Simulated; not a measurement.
Reactions of `BO[SiH2][GeH3]`.

Isolated molecules relaxed with PBE0-D4/def2-TZVP; ΔE leaves out vibrations. CBS: MP2 limit from def2 TZ/QZ plus the TZ coupled-cluster correction, frozen cores. This one scheme is used for every species. For Br, Ga, Ge outer-core shells are correlated without core-valence functions, which leaves a few kJ/mol of doubt a bond. Scalar relativity is left out up to krypton. One conformer a species, not always the lowest.

```tsv
reaction	HF/CBS(def2) (kcal/mol)	CCSD(T)/CBS(def2) (kcal/mol)
`BO[SiH2][GeH3]` + `BCl` → `BBCl` + `O[SiH2][GeH3]`	37.9	36.4
`BO[SiH2][GeH3]` + `N=C1O[SiH2]1` → `[GeH3]/[N]=C1\O[SiH2]1` + `BO[SiH3]`	-3.8	0.1
`BO[SiH2][GeH3]` + `[OH][Ga]([Cl])[O][SiH3]` → `B[O][Ga]([Cl])[O][SiH3]` + `O[SiH2][GeH3]`	1.0	2.1
`BO[SiH2][GeH3]` + `OC[SiH2]Br` → `BOC[SiH2]Br` + `O[SiH2][GeH3]`	-1.3	-1.7
```

Largest T1 diagnostic: 0.017, for `N=C1O[SiH2]1`.

Wall times of runs on species here: PBE0-D4/def2-TZVP vibrational analysis (8 runs), 3.1 s to 3.3 min each. They ran on 2 to 4 threads of various AMD EPYC and Arm Neoverse processors (where recorded), plus one NVIDIA H100 GPU for one of the runs. Some shared hosts and GPUs; development build.
